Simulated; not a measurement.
Reactions of C2H6F2OSi2 (`C=C[SiH2]O[SiH](F)F`).

Isolated molecules relaxed with PBE0-D4/def2-TZVP; ΔE leaves out vibrations. CCSD(T)/CBS adds triple-zeta CCSD(T) − MP2 to the extrapolated MP2 energy (def2 sets, frozen cores). This one scheme is used for every species. Elements past krypton have def2 core potentials. For Ge, I outer-core shells are correlated without core-valence functions, which leaves a few kJ/mol of doubt a bond. Scalar relativity is left out up to krypton. Each species was taken in one conformer, which may not be the lowest.

```tsv
reaction	CCSD(T)/CBS(def2) (kJ/mol)
`C=C[SiH2]O[SiH](F)F` + `BN` → `BN[SiH2]C=C` + `O[SiH](F)F`	?
`C=C[SiH2]O[SiH](F)F` + `[SiH3][O][GeH3]` → `F[SiH](F)[O][GeH3]` + `C=C[SiH2]O[SiH3]`	-4
`C=C[SiH2]O[SiH](F)F` + `CC(C)I` → `C=C[SiH2]I` + `CC(C)O[SiH](F)F`	65
`C=C[SiH2]O[SiH](F)F` + `O[SiH2]F` → `C=C[SiH2]O[SiH2]F` + `O[SiH](F)F`	2
`C=C[SiH2]O[SiH](F)F` + `[AlH2][SiH3]` → `C=C[SiH2][AlH2]` + `F[SiH](F)O[SiH3]`	13
`C=C[SiH2]O[SiH](F)F` + `B[SiH2]F` → `F[SiH](F)O[SiH3]` + `B[SiH](F)C=C`	3
`C=C[SiH2]O[SiH](F)F` + NH₃ → `N[SiH](F)F` + `C=C[SiH2]O`	70
`C=C[SiH2]O[SiH](F)F` + H₂S → `F[SiH](F)S` + `C=C[SiH2]O`	?
`C=C[SiH2]O[SiH](F)F` + `CSCS` → `C=C[SiH2]O[SiH2]F` + `FCSCS`	251
`C=C[SiH2]O[SiH](F)F` + `F[SiH](F)S` → `C=C[SiH2]S[SiH](F)F` + `O[SiH](F)F`	?
```

Problem. Fill in the missing values. (Estimate.)

Solution. Computed: `C=C[SiH2]O[SiH](F)F` + `BN` → `BN[SiH2]C=C` + `O[SiH](F)F`: +67.2 kJ/mol; `C=C[SiH2]O[SiH](F)F` + H₂S → `F[SiH](F)S` + `C=C[SiH2]O`: +84.8 kJ/mol; `C=C[SiH2]O[SiH](F)F` + `F[SiH](F)S` → `C=C[SiH2]S[SiH](F)F` + `O[SiH](F)F`: +40.1 kJ/mol.

Largest T1 diagnostic: 0.012, for `BN`.

Wall times of runs on species here (3 to 15 atoms): PBE0-D4/def2-TZVP relaxation (25 runs), 0.6 s to 2.1 min each on 2 to 4 threads, plus one NVIDIA H100 GPU for 4 of the runs; PBE0-D4/def2-TZVP vibrational analysis (21 runs), 2.9 s to 5 min each on 2 to 4 threads, plus one NVIDIA H100 GPU for one of the runs. They ran on various AMD EPYC, Arm Neoverse and Intel Xeon processors (where recorded). Some hosts and some GPUs were shared, and the program was a development build.
